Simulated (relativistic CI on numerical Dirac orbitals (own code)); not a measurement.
**Cm⁷³⁺: sensitivity of the levels to the model**

Base calculation: Dirac-Coulomb-Breit CI, separate exchange-only KLI orbitals for each configuration, model QED, unscaled Slater integrals.

CI space (outside the closed core [Ne]): 3s2 3p6 3d5, 3s2 3p5 3d6, 3s2 3p4 3d7, 3s 3p6 3d6, 3p6 3d7, 3s 3p5 3d7, 3s2 3p6 3d4 4s, 3s2 3p6 3d4 4p, 3s2 3p4 3d6 4s, 3s2 3p6 3d4 4d, 3s2 3p4 3d6 4p, 3s2 3p5 3d5 4s, 3s2 3p6 3d4 4f, 3s2 3p5 3d5 4p, 3s 3p5 3d6 4s, 3s2 3p6 3d3 4s2, 3s 3p5 3d6 4p, 3s2 3p6 3d3 4s 4p, 3s 3p6 3d5 4s, 3s2 3p5 3d4 4s2. Levels of other configurations are missing.

Variants: (1) only the first configuration. Shifts of the energy above 3s2 3p6 3d5 2D_5/2, in eV, for the lowest level and the first level of each name with at least 55 % of one term (blank where a level changes its place among those of its configuration and J or its character, or is not in the variant):

| Level | Base | Δ(1) |
| --- | --- | --- |
| 3s2 3p6 3d5 2D_5/2 | 0.000 | 0.000 |
| 3s2 3p6 3d5 2D_3/2 | 291.112 | +0.723 |
| 3s2 3p6 3d5 4G_9/2 | 479.035 | -2.086 |
| 3s2 3p6 3d5 2I_13/2 | 481.383 | -2.915 |
| 3s2 3p6 3d5 4D_1/2 | 488.808 | -1.108 |
| 3s2 3p6 3d5 2G_7/2 | 500.433 | -1.299 |
| 3s2 3p6 3d5 4F_5/2 | 505.060 | -0.644 |
| 3s2 3p6 3d5 2P_3/2 | 548.984 | +0.270 |
| 3s2 3p5 3d6 4H°_13/2 | 915.485 |  |
| 3s2 3p5 3d6 4I°_15/2 | 925.665 |  |

At this charge energies of transitions that change n are usually good to better than 1 %, and those within a shell (Δn = 0) to a few per cent.

Ionisation energy from the two ground configurations alone: base 9182.48 eV. The NIST ASD value (theoretical) is 9180 eV.

LS names give the leading component of a level, which can be under half, so a name can repeat, a term be missing and a line seem to break the LS rules.

Timing: of two timed runs behind this, the shorter needed 0.05 s of wall time and the longer 17 s, on one thread (processor not recorded).
